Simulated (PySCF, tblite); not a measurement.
Isomers of C6H13NSi. Calculated harmonic vibrations of the isolated species, GFN2-xTB (tblite), most abundant isotopes, no scaling. Errors from tens to a few hundred cm⁻¹ against measured bands are possible. Modes of hydrogen on silicon can be 10 to 20 % off. One conformer each.

Electronic energies: PBE0/pcSseg-1 single points on the GFN2-xTB geometries (PySCF, gas phase).

| SMILES | electronic energy, lowest = 0 (kJ/mol) |
| --- | --- |
| C=C1C[Si@@H](C)N[C@@H]1C | 0.0 |
| C=CCN1CCC[SiH2]1 | 80.5 |
| C#C[C@H](C)[SiH2]NCC | 186.4 |
| C1C[SiH2]N(C2CC2)C1 | 88.6 |
| C=C(C)[C@@H]1CC[SiH2]N1 | 42.1 |
| [SiH3]N[C@@H]1C[C@@H]2C[C@@H]2C1 | 97.2 |
| C=C[C@H](C)N([SiH3])C=C | 169.0 |
| C=C([SiH3])/C=N\C(C)C | 191.2 |

How do GFN2-xTB zero-point energies change the relative energies?

```
                          SMILES  ZPE (kJ/mol)  of it from modes above 1550 cm⁻¹  electronic (kJ/mol)  with ZPE, lowest = 0 (kJ/mol)  lowest mode (cm⁻¹)  rings
        C=C1C[Si@@H](C)N[C@@H]1C         461.5                             243.2                  0.0                            0.0                  47      1
         C=C(C)[C@@H]1CC[SiH2]N1         458.1                             237.5                 42.1                           38.7                  45      1
                C=CCN1CCC[SiH2]1         458.7                             232.9                 80.5                           77.7                  32      1
             C1C[SiH2]N(C2CC2)C1         463.9                             224.3                 88.6                           91.0                  61      2
[SiH3]N[C@@H]1C[C@@H]2C[C@@H]2C1         458.3                             223.1                 97.2                           94.0                  47      2
         C=C[C@H](C)N([SiH3])C=C         444.5                             243.8                169.0                          152.0                  49      0
            C#C[C@H](C)[SiH2]NCC         450.8                             242.2                186.4                          175.7                  36      0
           C=C([SiH3])/C=N\C(C)C         442.8                             241.4                191.2                          172.4                  17      0
```

The zero-point energies span 21.1 kJ/mol, from `C=C([SiH3])/C=N\C(C)C` to `C1C[SiH2]N(C2CC2)C1`. The lowest isomer stays, but the order above it changes.

And how do the electronic energies of GFN2-xTB itself compare?

`C=C1C[Si@@H](C)N[C@@H]1C` 58.9; `C=C(C)[C@@H]1CC[SiH2]N1` 43.8; `C=CCN1CCC[SiH2]1` 56.4; `C1C[SiH2]N(C2CC2)C1` 23.7; `[SiH3]N[C@@H]1C[C@@H]2C[C@@H]2C1` 0.0; `C=C[C@H](C)N([SiH3])C=C` 112.1; `C#C[C@H](C)[SiH2]NCC` 175.3; `C=C([SiH3])/C=N\C(C)C` 182.9 kJ/mol, lowest = 0. Against the energies above, taken from the same isomer `C=C1C[Si@@H](C)N[C@@H]1C`, the largest difference is 156.1 kJ/mol.

What do entropy and thermal enthalpy add at 298.15 K and 1 bar (rigid rotor, harmonic oscillator, one conformer each)?

```tsv
SMILES	point group	symmetry number	S (J/(mol K))	H − H(0) (kJ/mol)	ZPE + H − H(0) − TS (kJ/mol)
C=C1C[Si@@H](C)N[C@@H]1C	C1	1	411.5	29.60	368.4
C=C(C)[C@@H]1CC[SiH2]N1	C1	1	407.1	28.64	365.4
C=CCN1CCC[SiH2]1	C1	1	412.4	28.28	364.1
C1C[SiH2]N(C2CC2)C1	C1	1	385.3	25.87	374.9
[SiH3]N[C@@H]1C[C@@H]2C[C@@H]2C1	C1	1	392.0	26.13	367.6
C=C[C@H](C)N([SiH3])C=C	C1	1	427.6	31.46	348.5
C#C[C@H](C)[SiH2]NCC	C1	1	448.1	33.37	350.5
```

Not tabulated: `C=C([SiH3])/C=N\C(C)C` (lowest mode only 17 cm⁻¹).

Wall-clock times with 21 atoms in the input, where recorded: PBE0/pcSseg-1 NMR shielding in PySCF (8 runs), 19 to 93 s each. They ran on one thread of various AMD EPYC, Arm Neoverse and Intel Xeon processors (where recorded). The times give a sense of scale. Some hosts were shared with other jobs, which can slow a run.
